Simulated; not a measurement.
Relaxation path of Cl2H4O2Si2 (intended: SMILES O[Si@H](Cl)[Si@H](O)Cl) (torsions set: Cl3-Si2-Si4-Cl6 = 180 deg, H7-O1-Si2-Cl3 = 0 deg, Cl6-Si4-O5-H10 = -60 deg). Level of theory: B3LYP (VWN5)/def2-TZVP, restricted.

```xyz
10

O     -1.7371     1.0856    -0.8192
Si    -0.5500     1.0034     0.4177
Cl     0.8393     2.5493     0.1632
Si     0.5042    -0.9638     0.3150
O      1.2737    -1.1256    -1.2107
Cl    -0.8851    -2.5097     0.5696
H     -1.4726     1.8648    -1.3702
H     -1.1993     1.1394     1.7298
H      1.5132    -1.0313     1.3823
H      1.7138    -2.0122    -1.1776
```
Charge 0, spin multiplicity 1.

Energy above the end point at the optimiser's evaluations (trial steps that it rejected included):

```
evaluation | kcal/mol
        1 | ############################## 10.56
        2 | ################# 5.81
        4 | ######### 3.01
        5 | #### 1.56
        6 | ### 1.04
        7 | ####### 2.30
        9 | ## 0.67
       10 | # 0.39
       11 | # 0.36
       12 | # 0.20
       14 |  0.14
       15 |  0.10
       16 |  0.08
       17 |  0.04
       19 |  0.01
       20 |  0.01
       21 |  0.00
       22 |  0.00
       24 |  0.00
       25 |  0.00
```

Distances along the way (Å):

| evaluation | Si2–Si4 | O1–Si2 | Si4–O5 |
|---|---|---|---|
| 1 | 2.23 | 1.72 | 1.72 |
| 5 | 2.35 | 1.64 | 1.64 |
| 10 | 2.38 | 1.64 | 1.64 |
| 15 | 2.35 | 1.64 | 1.65 |
| 20 | 2.36 | 1.64 | 1.65 |
| 25 | 2.36 | 1.64 | 1.65 |

Outcome: the intended bonds are there; minimum (C1). Another start of this set ends 0.61 kcal/mol lower at this level (same bonds; that end against this one: sorted bond angles differing by up to 9°; O–Si–Si–O torsions 153° against 31°; C2).
